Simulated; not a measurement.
Values are calculated unless marked as measured or tabulated.
The californium ion Cf+, 97 electrons, occupied as [Rn] 5f9 6d1 7s1 (not the ground configuration). Level of theory: Dirac Kohn-Sham, PBEsol, spin-unpolarised, spherical densities, point nucleus; open shells fill j = l - 1/2 first (a radial shooting solver on a logarithmic mesh with Libxc functionals).

Normalised radial functions P(r) = r R(r) (large component), r in bohr:

```
   r/bohr * 6p3/2, o 6d5/2 (the largest magnitude, 0.882, reaches the edge; | marks zero, & curves that meet)
 0.001558                             &
 0.002129                             &
 0.002931                             &
 0.004005                             o*
 0.005515                             o*
 0.007534                             o*
  0.01038                             o *
  0.01429                             o  *
  0.01952                             o   *
  0.02688                             |o   *
  0.03673                             | o  *
  0.05058                             | *o
  0.06965                          *  |   o
  0.09515                      *      |   o
    0.131                        *    |o
    0.179                          o  |  *
   0.2465                        o    |         *
   0.3395                           o |  *
   0.4638                  *          |    o
   0.6387                *            |       o
   0.8726                             |  o *
    1.202                     o       |                       *
    1.642            o                |                          *
    2.261          o                  |                 *
    3.113             o               |      *
    4.253                  o          | *
    5.858                        o    *
    8.002                            o*
    11.02                             &
```

6p3/2: eigenvalue -30.323 eV, 4 radial nodes at r = 0.0576, 0.161, 0.365, 0.815 bohr, <r> = 1.70 bohr, 90 % of the charge inside 2.47 bohr. 6d5/2 (empty): eigenvalue -7.354 eV, 3 radial nodes at r = 0.145, 0.379, 0.956 bohr, <r> = 2.87 bohr, 90 % of the charge inside 4.48 bohr.

The calculation behind this needed 0.24 s of wall time on one thread (processor not recorded).
